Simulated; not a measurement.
## Which method gave which barrier?

Saddle point of C2H8BNO, singlet (C₂H₈BNO ([CH3][O][B]([CH3])[NH2]) → C₂H₅BO ([CH3][B]1[CH2][O]1) + NH₃ (still joined by a long B–N bond); bonds formed: B1–C4, N2–H5; bonds broken: C4–H5; bonds weakened to dative contacts: B1–N2), PBE0-D4/def2-TZVP structure:

```xyz
13
angstrom
B 0.0867 -0.0627 -0.3123
N 1.4301 0.1110 0.5026
O -0.0895 -1.3376 -0.8664
C -0.6456 -1.3454 0.4684
H 0.4218 -0.4564 1.0739
C -0.6556 1.2508 -0.7597
H 1.7117 1.0413 0.7664
H 2.2050 -0.4749 0.2279
H -1.7338 -1.3174 0.5048
H -0.2273 -2.1603 1.0646
H -0.6978 2.0130 0.0241
H -0.1279 1.6956 -1.6115
H -1.6778 1.0433 -1.0827
```

Computed with an electronic-structure code (basis: def2-TZVPP, with def2-QZVPP for the basis limit); correlated methods freeze the cores. B3LYP uses VWN-RPA correlation. Extrapolation: Hartree–Fock as exp(−7.88 √X), correlation as X^−2.97. Four methods, as single points on the PBE0-D4 structures, gave these electronic barriers from the start structure: 271.8, 329.1, 335.3, 410.5 kJ/mol.

Q: The methods were, in alphabetical order, B3LYP-D4, CCSD(T), HF, SPW92. Which gave which? (Judge from chemistry; the calculation decides.)

A: Computed: SPW92 271.8; CCSD(T) 329.1; B3LYP-D4 335.3; HF 410.5 kJ/mol. For comparison, CCSD(T) at an estimated basis limit (MP2 extrapolated from triple and quadruple zeta, plus CCSD(T) − MP2 in triple zeta) gives 331.5 kJ/mol.

The T1 diagnostic stays at or below 0.012.

Labels in which every atom is bracketed show which atoms are joined, not bond orders.

For scale, one of the runs: CCSD(T)/def2-TZVPP, 267 basis functions, launched by `dft run in.yaml --threads 8 --pin off --events-out ev --progress --plain --max-ram 19148MiB`. Time: 58 s of wall clock on 8 CPU threads of an Intel Xeon Platinum 8488C; the host was shared. Peak host memory: 7.2 GiB.
